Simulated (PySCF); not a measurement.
A series of substituents X on one scaffold: SiH2Cl-X. Gas-phase values, no solvent. One relaxed conformer stands for each flexible species; it need not be the lowest. Strings in code marks are SMILES.

Method: PySCF 2.14.0 with PBE0-D4/def2-TZVP. Delta-SCF ions had no search for a lower state. 

| species | S1 oscillator strength | vertical ionisation energy (Delta-SCF) (eV) |
|---|---|---|
| X = ethyl | 0.004 | 10.48 |
| X = bromo | 0.015 | 10.90 |
| X = formyl (`C(=O)[SiH2]Cl` (O–C–Si–Cl torsion 180°)) | 0.001 | … |
| X = acetyl (`CC(=O)[SiH2]Cl` (O–C–Si–Cl torsion 180°)) | … | 9.27 |
| X = mercapto (`S[SiH2]Cl` (H–S–Si–Cl torsion 70°)) | 0.002 | 10.18 |
| X = selanyl | 0.002 | 9.66 |
| X = isocyano | 0.040 | 11.50 |
| X = propynyl (`C(C)#C[SiH2]Cl`) | … | … |

**Question.** What belongs in the gaps?

**Answer.** 
- X = formyl (`C(=O)[SiH2]Cl` (O–C–Si–Cl torsion 180°)), vertical ionisation energy (Delta-SCF) (eV): 9.71
- X = acetyl (`CC(=O)[SiH2]Cl` (O–C–Si–Cl torsion 180°)), S1 oscillator strength: 0.002
- X = propynyl (`C(C)#C[SiH2]Cl`), S1 oscillator strength: 0.000
- X = propynyl (`C(C)#C[SiH2]Cl`), vertical ionisation energy (Delta-SCF) (eV): 9.99
